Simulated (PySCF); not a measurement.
PySCF job for C₄H₄BN, SMILES C#CB1C=NC1, PBE/pcSseg-1. Geometry optimised at B3LYP-D3(BJ)/def2-SVP. The structure was generated by enumeration, and PubChem lists no compound with its InChIKey, so it may never have been made.

```python
import numpy as np
from pyscf import gto, scf, dft
from pyscf.prop.nmr import rks as nmr

mol = gto.M(
    atom='''
    C     2.71540398   -0.01002797    0.30870455
    C     1.52102085   -0.10370234    0.08195398
    B     0.04645054   -0.26061262   -0.22146614
    C    -0.96153824    0.61475863   -0.99514525
    N    -1.77619060    0.51610046    0.01745495
    C    -1.20125911   -0.73736190    0.64201202
    H     3.76812583    0.07272754    0.50919187
    H    -1.07253067    1.37195407   -1.78095142
    H    -1.76191716   -1.61266029    0.28926531
    H    -1.17436133   -0.72366014    1.74248843
    ''',
    basis='pcSseg-1',
    charge=0,
    spin=0,
    max_memory=1600,
    verbose=3,
)
mf = dft.RKS(mol, xc='pbe')
mf.grids.level = 3
mf.conv_tol = 1e-10
mf.max_cycle = 100
mf.kernel()
n = nmr.NMR(mf)
n.verbose = 2
n.max_cycle_cphf = 60
sigma = n.kernel()
print('atom   isotropic/ppm   span/ppm')
for i, s in enumerate(sigma):
    w = np.linalg.eigvalsh((s + s.T) / 2)
    print(f'{mol.atom_symbol(i):2s}{i + 1:3d} {w.mean():14.3f} {w[2] - w[0]:11.3f}')
```

Log of the run:

```
converged SCF energy = -233.981436041406
atom   isotropic/ppm   span/ppm
C   1         65.041     198.032
C   2         90.008     288.063
B   3         72.693      90.840
C   4        -38.001     259.243
N   5       -208.185     909.130
C   6        110.706      80.225
H   7         27.722      10.140
H   8         21.639       7.949
H   9         27.010       4.607
H  10         27.568       4.357
```

The calculation finished and met its thresholds.
